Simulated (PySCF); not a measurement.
# Vertical excitation energies

Hf(C5H4I)Cl3, C₅H₄Cl₃HfI (singlet state).
SMILES: `[Cl][Hf+]1234([Cl])([Cl])<-[cH]5[cH]->1[cH]->2[c-]->3(I)[cH]->45`

Computed, not measured: TDDFT B3LYP/def2-SVPD, vertical, gas phase, core orbitals frozen in the response, def2 core potentials past Kr (PySCF). Isolated species at its PBE0-D3(BJ)/def2-SVP geometry, gas phase. Spin–orbit coupling is left out.

Question: Predict the UV-vis stick spectrum at this level.

Answer: 

| state | E (eV) | λ (nm) | ν̃ (cm⁻¹) | f | main configurations (H = HOMO, L = LUMO) |
| --- | --- | --- | --- | --- | --- |
| S1 | 4.26 | 291.4 | 34320 | 0.0019 | H→L (93%) |
| S2 | 4.32 | 287.2 | 34820 | 0.071 | H→L+1 (84%) |
| S3 | 4.45 | 278.7 | 35880 | 0.0053 | H→L+2 (90%) |
| S4 | 4.79 | 258.6 | 38670 | 0.0023 | H-1→L+1 (73%), H-2→L+1 (14%) |
| S5 | 4.83 | 256.5 | 38980 | 0.0059 | H→L+3 (36%), H-1→L (27%), H-2→L (27%) |
| S6 | 4.90 | 253.2 | 39490 | 0.057 | H→L+3 (57%), H-2→L (17%), H-1→L (16%) |
| S7 | 4.95 | 250.4 | 39940 | 0.0048 | H-2→L+1 (73%), H-1→L+1 (13%) |
| S8 | 5.05 | 245.5 | 40730 | 0.0010 | H-1→L (47%), H-2→L (46%) |
| S9 | 5.07 | 244.7 | 40870 | 0.0043 | H-1→L+2 (80%) |
| S10 | 5.19 | 238.7 | 41890 | 0.011 | H-2→L+2 (77%), H-1→L+3 (13%) |

Triplets, Tamm–Dancoff:

```json
{"state": "T1", "E (eV)": "3.87", "λ (nm)": "320.1", "main configurations (H = HOMO, L = LUMO)": "H→L+1 (74%), H→L+2 (13%)"}
{"state": "T2", "E (eV)": "4.00", "λ (nm)": "310.2", "main configurations (H = HOMO, L = LUMO)": "H→L (88%)"}
{"state": "T3", "E (eV)": "4.11", "λ (nm)": "301.9", "main configurations (H = HOMO, L = LUMO)": "H→L+2 (58%), H→L+3 (20%), H→L+1 (17%)"}
{"state": "T4", "E (eV)": "4.41", "λ (nm)": "281.4", "main configurations (H = HOMO, L = LUMO)": "H-1→L+2 (36%), H-1→L+1 (25%), H-1→L+3 (24%)"}
```

The lowest singlet comes at 291 nm (411 kJ/mol) in the ultraviolet; it is very weak; its leading configuration is HOMO→LUMO (93%). The most intense listed level is S2 at 4.32 eV (287 nm, f = 0.071), 0.06 eV above S1. For S1 the Löwdin share of hafnium is at most 8% in HOMO and 52% in LUMO (ligand-to-metal charge transfer by this measure); for S2 the Löwdin share of hafnium is at most 8% in HOMO and 48% in LUMO+1. Orbital energies (eV): HOMO-3 -8.56, HOMO-2 -8.00, HOMO-1 -7.82, HOMO -7.22, LUMO -2.14, LUMO+1 -2.12, LUMO+2 -1.82. Weighted by f, the mean energy of these states is 4.65 eV. The vertical ionisation energy (ΔSCF) is 8.99 eV, 3.80 eV above S10. Singlets were solved by full linear response, triplets in the Tamm–Dancoff approximation.

Timing: the TDDFT B3LYP/def2-SVPD run behind this (14 atoms in its input) needed 8.9 min (wall time) on one thread of Intel Xeon 6975P-C, with a peak memory of 1.6 GiB. The host was shared, so the time is rough.
